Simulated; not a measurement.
Results of a calculation; reference values are marked as such.
Species: the samarium ion Sm3+. Configuration: [Xe] 4f4 6p1 (not the ground configuration). Code: a radial shooting solver on a logarithmic mesh with Libxc functionals. Model: Dirac Kohn-Sham, revPBE, spin-unpolarised, spherical densities, point nucleus; open shells are shared between the two j in proportion to 2j + 1.

Normalised radial functions P(r) = r R(r) (large component), r in bohr:

| r | 5p1/2 | 4f7/2 |
|---|---|---|
| 0.001486 | 0.0044 | 0.0000 |
| 0.002014 | 0.0065 | 0.0000 |
| 0.00273 | 0.0096 | 0.0000 |
| 0.0037 | 0.0144 | 0.0000 |
| 0.004974 | 0.0217 | 0.0000 |
| 0.006741 | 0.0332 | 0.0000 |
| 0.009136 | 0.0507 | 0.0000 |
| 0.01238 | 0.0763 | 0.0001 |
| 0.01678 | 0.1117 | 0.0002 |
| 0.02274 | 0.1564 | 0.0005 |
| 0.03082 | 0.2031 | 0.0015 |
| 0.04177 | 0.2340 | 0.0043 |
| 0.05661 | 0.2174 | 0.0119 |
| 0.07673 | 0.1176 | 0.0307 |
| 0.1032 | -0.0654 | 0.0721 |
| 0.1398 | -0.2709 | 0.1587 |
| 0.1895 | -0.3330 | 0.3132 |
| 0.2568 | -0.1106 | 0.5434 |
| 0.348 | 0.2996 | 0.8123 |
| 0.4717 | 0.5098 | 1.0290 |
| 0.6392 | 0.1966 | 1.0844 |
| 0.8663 | -0.4586 | 0.9475 |
| 1.174 | -0.9228 | 0.6915 |
| 1.591 | -0.8825 | 0.4155 |
| 2.157 | -0.5064 | 0.1941 |
| 2.899 | -0.1803 | 0.0680 |
| 3.929 | -0.0349 | 0.0154 |
| 5.325 | -0.0030 | 0.0019 |
| 7.217 | -0.0001 | 0.0001 |
| 9.782 | 0.0000 | 0.0000 |

5p1/2: eigenvalue -59.822 eV, 3 radial nodes at r = 0.0939, 0.280, 0.705 bohr, <r> = 1.48 bohr, 90 % of the charge inside 2.13 bohr. 4f7/2: eigenvalue -43.198 eV, 0 radial nodes, <r> = 0.853 bohr, 90 % of the charge inside 1.42 bohr.

The calculation behind this needed 0.17 s on one thread (processor not recorded).
